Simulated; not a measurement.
Reaction (ligand exchange at a B–C bond): `CC(N)BF` + `O[SiH2]O` → `O[SiH2]OBF` + `CCN`

Calculated with an electronic-structure code (gas phase, PBE0-D4/def2-TZVP geometries, no zero-point term in ΔE). CCSD(T)/CBS is the MP2 limit (def2-TZVPP, def2-QZVPP) plus CCSD(T) − MP2 in def2-TZVPP, frozen cores. Functionals use def2-TZVPP. B3LYP here is the variant with VWN-RPA as its local correlation; programs differ in this. Each species was taken in one conformer, which may not be the lowest.

```
             level  ΔE (kJ/mol)
         r2SCAN-D4       -147.5
          B3LYP-D4       -150.4
            B2PLYP       -151.2
               PBE       -140.8
   CCSD/def2-TZVPP       -148.9
     HF/def2-QZVPP       -165.5
SCS-MP2/def2-QZVPP       -148.9
      HF/CBS(def2)       -165.6
```

(1) What does CCSD(T)/CBS give? (Estimate.)

Largest T1 diagnostic among the species: 0.013.

Results:

(1) Computed: -144.9 kJ/mol. The listed levels differ from it by -2.6, -5.5, -6.3, 4.1, -4.0, -20.6, -4.0, -20.7 kJ/mol.

From PBE to PBE0 (25 % exact exchange), in def2-TZVPP and without D4, ΔE moves by −3.2 kJ/mol. In def2-TZVPP, CCSD(T) changes the Hartree–Fock value by +17.4 kJ/mol (the triples alone add +1.8 kJ/mol) and MP2 changes it by +17.8 kJ/mol.

CCSD(T)/CBS has its own doubt, a few kJ/mol and more with outer-core shells, so smaller differences from it don't rank the levels.

Wall-clock times of runs on species here (7 to 12 atoms): PBE0-D4/def2-TZVPP single point (4 runs), 0.9 to 3.6 s each; r2SCAN-D4/def2-TZVPP single point (4 runs), 1.9 to 7 s each; PBE0-D4/def2-TZVP relaxation (4 runs), 6 to 71 s each; CCSD(T)/def2-TZVPP single point (4 runs), 11 s to 2.9 min each. They ran on 2 to 4 threads of Arm Neoverse V1 (where recorded). Some hosts were shared with other jobs. The program was a development build.
